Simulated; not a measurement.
Values are calculated unless marked as measured or tabulated.
Np2+, configuration [Xe] 4f14 5d10 5f5 6p6 6d2 (not the ground configuration).

Code: a radial shooting solver on a logarithmic mesh with Libxc functionals. Model: scalar-relativistic Kohn-Sham, BP86, spin-polarised, spherical densities, finite nucleus; open shells are filled with parallel spins first (spin-orbit coupling, left out, can overturn this in heavy ions); Fermi nuclear charge, rms radius 5.7436 fm.

Energy parts (hartree):
total: -28747.1071
kinetic: 33912.9131
electron-nucleus: -72804.7618
Hartree: 10628.1701
exchange-correlation: -483.4285

Orbitals (lengths in bohr, moments of r in powers of bohr; <r^-3> diverges for s and p1/2):
orbital  occ.  eigenvalue (hartree)       <r^4>      <r>  <r^-3>
1s down     1             -4375.165   1.850e-07  0.01344       -
1s up       1             -4375.165   1.850e-07  0.01344       -
2s up       1             -822.0627  0.00002520  0.05640       -
2s down     1             -822.0611  0.00002520  0.05640       -
2p up       3             -681.0277  0.00002316  0.05268   49750
2p down     3             -681.0262  0.00002316  0.05268   49750
3s up       1             -208.8000   0.0008879   0.1455       -
3s down     1             -208.7818   0.0008878   0.1455       -
3p up       3             -169.7283    0.001066   0.1500   12120
3p down     3             -169.7094    0.001066   0.1500   12120
3d up       5             -136.2553   0.0008246   0.1365    1334
3d down     5             -136.2401   0.0008245   0.1365    1334
4s up       1             -54.03451     0.01785   0.3148       -
4s down     1             -54.02181     0.01785   0.3148       -
4p up       3             -41.26788     0.02489   0.3394    3204
4p down     3             -41.25723     0.02488   0.3394    3203
4d up       5             -28.57050     0.03121   0.3520   322.1
4d down     5             -28.55878     0.03117   0.3520   322.0
4f up       7             -15.18729     0.03542   0.3474   72.28
4f down     7             -15.16911     0.03530   0.3473   72.27
5s up       1             -12.58176      0.3194   0.6538       -
5s down     1             -12.51989      0.3164   0.6524       -
5p up       3              -8.62201      0.5282   0.7366   763.3
5p down     3              -8.54041      0.5221   0.7344   770.1
5d up       5              -4.49056       1.076   0.8629   62.68
5d down     5              -4.38790       1.062   0.8596   63.47
6p up       3              -1.49925       16.86    1.740   129.5
6p down     3              -1.38924       17.63    1.755   126.0
5f up       5              -0.79422       9.388    1.336   6.490
5f down     0              -0.67557       10.52    1.353   6.479
6d up       2              -0.60960       85.04    2.543   6.169
6d down     0              -0.52841       105.9    2.653   5.536

The highest occupied level is 6d up at -16.588 eV. The configuration is held as typed, so some empty levels lie below it. Summed over all electrons, <r^2> = 63.92 bohr^2, which gives a Langevin (diamagnetic) susceptibility term of -50.6 x 10^-6 cm^3/mol. The spin density at the nucleus is -52.59 e/bohr^3 (1s -0.06, 2s -2.32, 3s -11.44, 4s 11.94, 5s -50.71). The density falls to 0.001 e/bohr^3 at r = 4.13 bohr. The electron density at the nucleus is 7.467e+06 e/bohr^3 (large components only).

Cost: the run behind this took 0.43 s (wall time) on one thread (processor not recorded).
